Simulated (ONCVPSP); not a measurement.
Building the ONCV potential for zinc (Zn) (PBE, scalar-relativistic).

zinc, optimised norm-conserving Vanderbilt (ONCV), made with ONCVPSP 4.0.1 (PBE, scalar-relativistic). Core [Ar], reference 3d9 (charge +3). Waves: s scattering state at 0.19 Ha: rc 0.90 bohr, ncon 4, nbas 9, qcut 8.6 1/bohr, 3 projectors, debl 0.7 Ha; p scattering state at 0.2 Ha: rc 0.95 bohr, ncon 5, nbas 8, qcut 8.5 1/bohr, 2 projectors, debl 3.5 Ha; 3d: rc 0.80 bohr, ncon 5, nbas 10, qcut 23.5 1/bohr, 2 projectors, debl 1.3 Ha. Local part: polynomial inside 0.80 bohr (lpopt 5, dvloc0 6 Ha). Core correction: polynomial model core, fcfact 0.2.

(1) Is a potential produced?

Results:

(1) No. ONCVPSP 4.0.1 stopped with "ERROR pspot: first pseudo wave function has node, program will stop": the optimised pseudo-wave of the first projector has a node, so the radial equation cannot be inverted for a potential. It happened in the s channel.

The ONCVPSP run behind this lasted 0.67 s of wall time on one thread (processor not recorded).
